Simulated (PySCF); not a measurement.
**Inner-shell spinors of the heavy atoms in SMILES [SeH]C1CC1, C$_{3}$H$_{6}$Se**

Geometry:
```json
{"atom": "Se1", "x (Å)": "2.063", "y (Å)": "-0.310", "z (Å)": "-0.573"}
{"atom": "C2", "x (Å)": "0.418", "y (Å)": "-0.213", "z (Å)": "0.418"}
{"atom": "C3", "x (Å)": "-0.812", "y (Å)": "-0.785", "z (Å)": "-0.225"}
{"atom": "C4", "x (Å)": "-0.693", "y (Å)": "0.694", "z (Å)": "-0.018"}
{"atom": "H5", "x (Å)": "2.568", "y (Å)": "1.005", "z (Å)": "-0.144"}
{"atom": "H6", "x (Å)": "0.537", "y (Å)": "-0.381", "z (Å)": "1.492"}
{"atom": "H7", "x (Å)": "-1.494", "y (Å)": "-1.358", "z (Å)": "0.409"}
{"atom": "H8", "x (Å)": "-0.724", "y (Å)": "-1.160", "z (Å)": "-1.249"}
{"atom": "H9", "x (Å)": "-0.523", "y (Å)": "1.320", "z (Å)": "-0.898"}
{"atom": "H10", "x (Å)": "-1.294", "y (Å)": "1.162", "z (Å)": "0.767"}
```

Level of theory for the core levels: PBE0/pcJ-1 (dyall-v2z on Se), gas phase, finite nuclei, structure from PBE0-D3(BJ)/def2-SVP (PySCF 2.14.0).

Spinor energies are not binding energies: they lack relaxation and carry the functional's self-interaction error, while the splittings of deep shells compare well with spectra.

Task: List the spinor energies −ε of Se1 between 25 eV and 9 keV with their spin–orbit splittings (2c X2C, spin–orbit coupling included (SNSO)).

Result: 
```tsv
shell	−ε (eV)	splitting (eV)
2s	1627.1	
2p1/2	1457.8	41.62
2p3/2	1416.2	
3s	221.65	
3p1/2	163.38	5.97
3p3/2	157.41	
3d3/2	56.99	0.90
3d5/2	56.09
```

Task: What binding energies does ΔSCF with one localised hole give?

Result: 
```
atom   line  binding energy (eV)  −ε less binding energy (eV)  partner line (eV)
 Se1  3d5/2                61.33                        -5.25        3d3/2 62.24
```

−ε falls short of the binding energy where the functional's self-interaction lifts the orbital by more than relaxation lowers the ion. The partner line adds the orbital splitting. Absolute values are off by a few eV, shifts between compounds are better.

Timing: the PySCF run behind this (10 atoms in its input) took 34 s (wall time) on one thread of AMD EPYC 9R14, with a peak memory of 1.1 GiB. The host was shared with other jobs.
